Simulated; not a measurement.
Fr XLVIII, 40 electrons, occupied as [Kr] 4d4. Calculated with a radial shooting solver on a logarithmic mesh with Libxc functionals: Dirac Kohn-Sham, PBE, spin-unpolarised, spherical densities, point nucleus; open shells are shared between the two j in proportion to 2j + 1.

Normalised radial functions P(r) = r R(r) (large component), r in bohr:

r,3d3/2,4p3/2
0.0009349,0.0002,0.0051
0.001054,0.0002,0.0063
0.001188,0.0003,0.0079
0.00134,0.0004,0.0099
0.001511,0.0005,0.0123
0.001703,0.0007,0.0153
0.001921,0.0009,0.0191
0.002148,0.0012,0.0233
0.002422,0.0015,0.0289
0.002731,0.0020,0.0358
0.003079,0.0026,0.0443
0.003472,0.0035,0.0546
0.003914,0.0046,0.0673
0.004413,0.0061,0.0826
0.004976,0.0081,0.1011
0.00561,0.0108,0.1233
0.006326,0.0144,0.1499
0.007132,0.0193,0.1814
0.008042,0.0257,0.2185
0.009067,0.0343,0.2618
0.01022,0.0457,0.3116
0.01153,0.0608,0.3682
0.013,0.0807,0.4315
0.01465,0.1069,0.5010
0.01652,0.1409,0.5751
0.01863,0.1851,0.6519
0.021,0.2417,0.7277
0.02368,0.3137,0.7979
0.02649,0.3974,0.8528
0.02986,0.5079,0.8928
0.03367,0.6427,0.9046
0.03796,0.8042,0.8780
0.0428,0.9936,0.8034
0.04826,1.2101,0.6724
0.05441,1.4502,0.4804
0.06135,1.7066,0.2287
0.06917,1.9679,-0.0731
0.07799,2.2185,-0.4048
0.08794,2.4387,-0.7345
0.09915,2.6064,-1.0206
0.1118,2.6998,-1.2145
0.126,2.7006,-1.2690
0.1421,2.5985,-1.1475
0.1602,2.3944,-0.8358
0.1807,2.1027,-0.3514
0.2037,1.7500,0.2518
0.2297,1.3721,0.8888
0.259,1.0067,1.4574
0.292,0.6858,1.8614
0.3266,0.4445,2.0316
0.3682,0.2552,1.9772
0.4151,0.1319,1.7170
0.4681,0.0606,1.3332
0.5278,0.0244,0.9227
0.595,0.0085,0.5653
0.6709,0.0025,0.3033
0.7564,0.0006,0.1405
0.8529,0.0001,0.0553
0.9616,0.0000,0.0182
1.084,0.0000,0.0049

3d3/2: eigenvalue -5342.4 eV, 0 radial nodes, <r> = 0.143 bohr, 90 % of the charge inside 0.221 bohr. 4p3/2: eigenvalue -2745.0 eV, 2 radial nodes at r = 0.0673, 0.194 bohr, <r> = 0.342 bohr, 90 % of the charge inside 0.488 bohr.

Timing: the calculation behind this took 0.15 s of wall time on one thread (processor not recorded).
